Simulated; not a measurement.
Neutral berkelium, configuration [Rn] 5f7.5 6d1.5 7s0.5 7p1.5 (fractional occupations, a model configuration).

All-electron calculation, Dirac Kohn-Sham, PBE, spin-unpolarised, spherical densities, finite nucleus; open shells fill j = l - 1/2 first; Fermi nuclear charge, rms radius 5.82 fm (estimated from 0.836 A^(1/3) + 0.57 fm). Program: a radial shooting solver on a logarithmic mesh with Libxc functionals.

Energy parts (hartree):
total: -32198.8324
kinetic: 40599.5498
electron-nucleus: -84165.2937
Hartree: 11895.1933
exchange-correlation: -528.2818

Orbitals (lengths in bohr, moments of r in powers of bohr; <r^-3> diverges for s and p1/2; r(max) is where P^2 peaks):
orbital,occ.,eigenvalue (hartree),<1/r>,<r^-3>,<r^4>,r(max),small-component weight
1s1/2,2,-4840.128,135.0,-,1.474e-07,0.007361,1.44e-01
2s1/2,2,-922.8534,34.58,-,0.00001943,0.04472,3.44e-02
2p1/2,2,-892.7305,34.60,-,0.00001089,0.03138,3.46e-02
2p3/2,4,-709.1311,24.24,42910,0.00002260,0.04098,2.86e-02
3s1/2,2,-237.0835,12.50,-,0.0006895,0.1266,1.19e-02
3p1/2,2,-223.0649,12.43,-,0.0005773,0.1167,1.19e-02
3p3/2,4,-180.1771,9.677,10890,0.0009810,0.1356,1.01e-02
3d3/2,4,-157.9361,9.581,1949,0.0006121,0.1039,9.99e-03
3d5/2,6,-149.5083,9.058,1452,0.0007098,0.1088,9.56e-03
4s1/2,2,-62.44113,5.367,-,0.01362,0.2809,4.41e-03
4p1/2,2,-55.96368,5.262,-,0.01364,0.2762,4.31e-03
4p3/2,4,-44.48503,4.319,2961,0.02191,0.3123,3.62e-03
4d3/2,4,-34.18570,4.144,503.0,0.02226,0.2993,3.41e-03
4d5/2,6,-32.11505,3.960,363.8,0.02528,0.3094,3.25e-03
4f5/2,6,-18.55167,3.713,92.82,0.02460,0.2599,2.91e-03
4f7/2,8,-17.98827,3.644,86.24,0.02613,0.2642,2.84e-03
5s1/2,2,-14.38241,2.420,-,0.2294,0.5756,1.49e-03
5p1/2,2,-11.75619,2.310,-,0.2679,0.5887,1.39e-03
5p3/2,4,-8.86662,1.954,742.0,0.4342,0.6615,1.14e-03
5d3/2,4,-5.00309,1.736,107.1,0.6869,0.7046,9.36e-04
5d5/2,6,-4.57096,1.664,76.15,0.7917,0.7277,8.81e-04
6s1/2,2,-2.21897,1.022,-,5.371,1.207,3.70e-04
6p1/2,2,-1.43141,0.9100,-,8.552,1.307,2.99e-04
6p3/2,4,-0.95616,0.7557,114.6,16.50,1.508,2.17e-04
5f5/2,6,-0.41527,1.158,10.13,5.575,0.8801,4.60e-04
5f7/2,1.5,-0.35694,1.125,9.128,6.543,0.8975,4.38e-04
7s1/2,0.5,-0.20874,0.3458,-,348.5,3.107,4.51e-05
6d3/2,1.5,-0.14153,0.4696,6.901,168.2,2.065,8.18e-05
6d5/2,0,-0.11532,0.4345,4.412,236.8,2.192,6.97e-05
7p1/2,1.5,-0.08921,0.2610,-,1123,3.962,2.42e-05
7p3/2,0,-0.05898,0.2163,7.145,2310,4.726,1.67e-05

The highest occupied level is 7p1/2 at -2.428 eV. The configuration is held as typed, so some empty levels lie below it. The density falls to 0.001 e/bohr^3 at r = 5.43 bohr. Summed over all electrons, <r^2> = 109.8 bohr^2, which gives a Langevin (diamagnetic) susceptibility term of -87 x 10^-6 cm^3/mol. The electron density at the nucleus is 9.453e+06 e/bohr^3.

Time and hardware: the run behind this took 0.3 s of wall time on one thread (processor not recorded).
